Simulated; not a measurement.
## Relaxing a trial structure of C2H4BClF+

The starting geometry of this gas-phase singlet was optimised with GFN2-xTB.

| atom | x (Å) | y (Å) | z (Å) |
| --- | --- | --- | --- |
| C | -0.6972 | -0.3290 | -1.8314 |
| C | -0.0116 | -0.2139 | -0.5206 |
| B | -0.6708 | -0.0878 | 0.8472 |
| Cl | -0.2064 | -1.7932 | 0.6513 |
| F | -1.2716 | 0.4950 | 1.7984 |
| H | -0.1975 | -1.0397 | -2.4879 |
| H | -0.6147 | 0.6544 | -2.3054 |
| H | -1.7522 | -0.5741 | -1.7482 |
| H | 1.0599 | -0.0385 | -0.6092 |

Problem. Where would you expect an optimisation with PBE-D3(BJ)/def2-SVP to take it?

Solution. A bond breaks, leaving `C[CH+]B(F)Cl`. Contacts that open: C2–Cl4 (1.98 → 2.50 Å).

The energy falls by 0.32 eV over 14 steps:

```tsv
step	E − E(last) (eV)
1	0.321
2	0.219
4	0.050
5	0.010
7	0.002
8	0.001
10	0.000
11	0.000
13	0.000
14	0.000
```

Final geometry (Å):

```xyz
9

C    -0.7177   -0.3350   -1.8532
C    -0.0161   -0.1769   -0.6047
B    -0.6256   -0.2659    0.8302
Cl   -0.2461   -1.9509    1.1359
F    -1.2379    0.5752    1.5999
H    -0.1477   -0.8551   -2.6532
H    -0.6738    0.7509   -2.1965
H    -1.7852   -0.6164   -1.7985
H     1.0880   -0.0526   -0.6658
```

Frequencies at the end are all real (lowest 90 cm⁻¹). Run with an electronic-structure code, 61 s on 2 threads of Intel(R) Xeon(R) Processor @ 2.50GHz (Skylake/Cascade Lake), with other jobs on the host.
